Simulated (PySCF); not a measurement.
Species: (Et2Ga-mu-NH2)2, C₈H₂₄Ga₂N₂.
Cartesian coordinates in Å at the PBE0-D3(BJ)/def2-SVP level; atoms count from 1:
```
atom  x, y, z in Å
Ga1    1.0943    0.8899    0.4134
C2     2.9386    0.1567    0.3957
C3     3.4201   -0.3234    1.7628
C4     0.4923    2.5339    1.3512
C5    -0.9997    2.8328    1.2344
N6     0.3149    0.8398   -1.4574
Ga7   -0.9987   -0.6376   -1.0070
C8    -0.4614   -2.3190   -1.9185
C9     1.0213   -2.6673   -1.8330
C10   -2.8461    0.0951   -0.9353
C11   -3.6761   -0.4044    0.2446
N12   -0.1923   -0.6154    0.8527
H13    2.9791   -0.6723   -0.3325
H14    3.6244    0.9288    0.0048
H15    4.4449   -0.7321    1.7351
H16    2.7739   -1.1194    2.1706
H17    3.4205    0.4911    2.5060
H18    0.7780    2.4385    2.4138
H19    1.0811    3.3867    0.9707
H20   -1.6213    2.0104    1.6266
H21   -1.2973    3.7420    1.7843
H22   -1.3109    2.9822    0.1872
H23   -0.1221    1.7103   -1.7578
H24    0.9941    0.5933   -2.1765
H25   -0.7759   -2.2517   -2.9750
H26   -1.0688   -3.1376   -1.4924
H27    1.3677   -2.7601   -0.7899
H28    1.2657   -3.6210   -2.3315
H29    1.6551   -1.8963   -2.3024
H30   -3.3534   -0.1558   -1.8829
H31   -2.7892    1.1973   -0.9119
H32   -3.7703   -1.5031    0.2466
H33   -3.2269   -0.1234    1.2125
H34   -4.7010    0.0044    0.2466
H35    0.2652   -1.4871    1.1170
H36   -0.8609   -0.4065    1.5930
```

The calculation used PySCF 2.14.0, density-fitted response routines, TDDFT wB97X-D/def2-SVPD, vertical, gas phase, core orbitals frozen in the response. Relativistic effects, spin–orbit coupling among them, are left out although an element past zinc is present.

Broadening: Gaussians 0.5 eV wide at half height, area fixed by f = 4.319×10⁻⁹ ∫ε dν̃. The width is an assumption, not a result. The curve ends short of the highest state used, and states not computed would add to its high-energy end.

(λ (nm), ε (L mol⁻¹ cm⁻¹)): (166.3, 2334), (168.2, 2273), (170.1, 2352), (172.0, 2431), (173.9, 2406), (175.9, 2280), (177.8, 2196), (179.7, 2319), (181.6, 2772), (183.5, 3569), (185.5, 4658), (187.4, 5715), (189.3, 6553), (191.2, 6982), (193.1, 6913), (195.1, 6338), (197.0, 5443), (198.9, 4383), (200.8, 3318), (202.8, 2323), (204.7, 1563), (206.6, 997), (208.5, 604), (210.4, 348), (212.4, 185), (214.3, 97), (216.2, 49), (218.1, 24), (220.0, 11), (222.0, 5)

Task: Where are the band maxima, and which computed states make them?

Result: 192 nm (6.46 eV), ε about 7000, made up of S2 (34%) and S3 (60%); 173 nm (7.18 eV), ε about 2400, made up of S8 (74%) (ε in L mol⁻¹ cm⁻¹; maxima over ε = 5, shares over 10%). At its high-energy end, 7.46 eV, the curve is still rising (ε about 2300, from S8, S10 and S12). The states used: S1 6.34 eV (f 0.0039); S2 6.35 eV (f 0.051); S3 6.51 eV (f 0.081); S4 6.72 eV (f 0.0027); S5 6.76 eV (f 0.0049); S6 6.79 eV (f 0.0010); S7 7.10 eV (f 0.0029); S8 7.16 eV (f 0.033); S9 7.21 eV (f 0.0036); S10 7.60 eV (f 0.024); S11 7.67 eV (f 0.0009); S12 7.85 eV (f 0.038); S13 7.85 eV (f 0.0044); S14 7.94 eV (f 0.0018); S15 8.06 eV (f 0.021).

Task: Coming from long wavelengths, where does ε first pass 100 L mol⁻¹ cm⁻¹?

Result: At about 214 nm (5.79 eV), 0.55 eV below S1.

Task: What would ε be at 6.46 eV, the highest of these maxima, with half the width (0.25 eV)?

Result: About 11200 L mol⁻¹ cm⁻¹ against 7020, a factor of about 1.6; a lone state at its own centre would give exactly 2.

Task: On this curve, what absorbance would a 10⁻⁵ mol/L sample give at 193 nm over a 1 cm path?

Result: 193 nm is 6.424 eV, where ε is about 6900 L mol⁻¹ cm⁻¹, so A = ε c l ≈ 0.069 (Beer–Lambert, with the gas-phase spectrum and the assumed width).

One conformer stands for the species.

The TDDFT wB97X-D/def2-SVPD run behind this (36 atoms in its input) took 4.3 min (wall time) on 2 threads of Intel Xeon 6975P-C, with a peak memory of 4.5 GiB. The host was shared, so the time is rough.
